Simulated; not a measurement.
## Telling isomers of CH2F3Te+ apart by their spectra

These gas-phase data were calculated for one isomer of CH2F3Te+ at PBE0-D3(BJ)/def2-SVP (harmonic, unscaled wavenumbers; equilibrium rotational constants with average atomic masses):

```
rotational constants            : 4.767, 1.623, 1.429 GHz
all wavenumbers above 1500 cm⁻¹ : 3119, 2137
```

Candidates:

(1) `F[TeH+]C(F)F`, a singlet
(2) `FC[Te+](F)F`, a singlet
(3) `FC(F)(F)[TeH2+]`, a singlet

Question: Assign the data to one candidate and say why.

Answer: Candidate (1). The band at 3119 cm⁻¹ lies where the C–H stretch is expected; (3) has no mode between 2750 and 3290 cm⁻¹. 1 mode lies between 2750 and 3290 cm⁻¹, one for each C–H bond, while (2) has 2.

The same quantities for all candidates:

|  | rotational constants (GHz) | wavenumbers above 1500 cm⁻¹ | E above the lowest, PBE0-D3(BJ)/def2-SVP (kcal/mol) |
| --- | --- | --- | --- |
| (1) | 4.767, 1.623, 1.429 | 3119, 2137 | 16.7 |
| (2) | 4.221, 1.941, 1.731 | 3165, 3060 | 17.1 |
| (3) | 5.396, 1.435, 1.434 | 2162, 2155 | 0.0 |

Each candidate is one conformer. Atoms past krypton carry core potentials. Programs: an electronic-structure code.

Run times: 6 timed runs behind this (inputs of 7 atoms) took 31 s to 2.7 min of wall time each (median 2.5 min), on one thread of Intel Xeon Platinum 8259CL (Skylake/Cascade Lake). Launch command: `dft run input.yaml --threads 1 --pin off --max-ram 2610MiB --events-out events.jsonl --progress --plain --runs-dir runs`. The hosts were shared, and the program was a development build.
